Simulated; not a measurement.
`C=CC[SiH2]F` + `[SiH3]S` → `F[SiH2]S[SiH3]` + `C=CC` at 500 K and 1 bar (ligand exchange at the Si–C bond).

Computed with an electronic-structure code on PBE0-D4/def2-TZVP structures; ΔE is electronic, products minus reactants. CCSD(T)/CBS adds triple-zeta CCSD(T) − MP2 to the extrapolated MP2 energy (def2 sets, frozen cores). This one scheme is used for every species. Each species was taken in one conformer, which may not be the lowest.

| species | CCSD(T)/CBS energy (Eh) | H − E (kJ/mol) | S (J/(mol·K)) |
| --- | --- | --- | --- |
| `C=CC[SiH2]F` | -507.28845 | 283.9 | 408.4 |
| `[SiH3]S` | -689.27336 | 117.6 | 310.5 |
| `F[SiH2]S[SiH3]` | -1078.84190 | 170.2 | 416.8 |
| `C=CC` | -117.74610 | 238.4 | 304.6 |

H − E and S are ideal-gas, rigid-rotor, harmonic terms from PBE0-D4/def2-TZVP, for one conformer and one mirror image of each species. 1 Eh = 2625.50 kJ/mol, R = 8.31446 J/(mol·K).

By hand: ΔE, ΔH, ΔS and ΔG.

ΔE = (-1078.84190) + (-117.74610) − (-507.28845) − (-689.27336) = -0.02619 Eh = -68.8 kJ/mol. Δ(H − E) = 170.2 + 238.4 − 283.9 − 117.6 = 7.1, so ΔH = -61.7 kJ/mol. ΔS = 416.8 + 304.6 − 408.4 − 310.5 = 2.5 J/(mol·K). ΔG = -61.7 − 500 × (2.5)/1000 = -63.0 kJ/mol.

By hand: the equilibrium constant, and the temperature at which ΔG would vanish if ΔH and ΔS stayed fixed.

log₁₀ K = −ΔG/(RT ln 10) = 6.6. ΔH and −TΔS have one sign here, so there is no such temperature. One of them is within its doubt of zero, so this could turn.

The number of gas molecules stays the same, so ΔS is small and ΔH decides. A doubt of 5 kJ/mol in ΔE shifts log₁₀ K by 0.5 here. Other conformers and mirror images would add mixing entropy, several J/(mol·K) or more a flexible species. Modes under 60 cm⁻¹, often nearly free rotors, make the harmonic entropy too high. These are equilibria of isolated gas molecules and say nothing of rates. Largest T1 diagnostic: 0.012 (customary marks: 0.02 for closed shells, 0.045 for open ones).

Wall times of runs on species here (6 to 12 atoms): PBE0-D4/def2-TZVP relaxation (4 runs), 7.5 s to 2 min each on 2 threads, plus one NVIDIA H100 GPU for one of the runs; PBE0-D4/def2-TZVP vibrational analysis (4 runs), 28 s to 8.5 min each on 2 threads, plus one NVIDIA H100 GPU for one of the runs. The processor was AMD EPYC 7R13 (where recorded). Some hosts and some GPUs were shared with other jobs. The program was a development build.
